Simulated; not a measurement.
Someone proposes this structure and relaxes it. Si(Me)3(OH) (intended: SMILES C[Si](C)(C)O), torsions set: C1-Si2-C3-H9 = -60 deg, C1-Si2-C4-H12 = 0 deg.

```xyz
15

C     -0.2280     1.2452    -1.2954
Si    -0.1856     0.0864     0.2214
C     -0.9853    -1.5902    -0.1663
C      1.6207    -0.1185     0.8004
O     -1.1204     0.6848     1.4313
H      0.3290     0.8334    -2.1299
H      0.1989     2.2192    -1.0696
H     -1.2481     1.4067    -1.6315
H     -2.0236    -1.4697    -0.4593
H     -0.9578    -2.2508     0.6946
H     -0.4705    -2.0876    -0.9819
H      2.3060     0.4491     0.1794
H      1.7561     0.2210     1.8233
H      1.9289    -1.1598     0.7584
H     -0.9204     1.5307     1.8254
```
Charge 0, spin multiplicity 1.

Level of theory: PBE0/def2-TZVP, restricted.

After 17 energy evaluations the energy has fallen by 0.110 eV and the intended bonds are there. The end point (Cs): minimum. The set torsions now read -59, 59°.

Final geometry:
```xyz
15

C     -0.2118     1.1405    -1.3416
Si    -0.1830     0.1002     0.2142
C     -1.0001    -1.5495    -0.0686
C      1.5872    -0.1151     0.7826
O     -1.0870     0.8210     1.4058
H      0.3478     0.6579    -2.1481
H      0.2379     2.1238    -1.1748
H     -1.2363     1.2957    -1.6895
H     -2.0396    -1.4192    -0.3792
H     -0.9958    -2.1468     0.8465
H     -0.4836    -2.1185    -0.8463
H      2.0646     0.8489     0.9820
H      1.6341    -0.7079     1.6998
H      2.1855    -0.6249     0.0218
H     -0.8203     1.6936     1.6956
```

Bonds are judged by distance (1.2 times the sum of covalent radii, 1.32 for bridging hydrogen, 1.5 where pieces are held stiffly; atoms across a flat four-ring of two O, N, S or halogen bridges, and doubly bridged s-block atoms, are not joined).
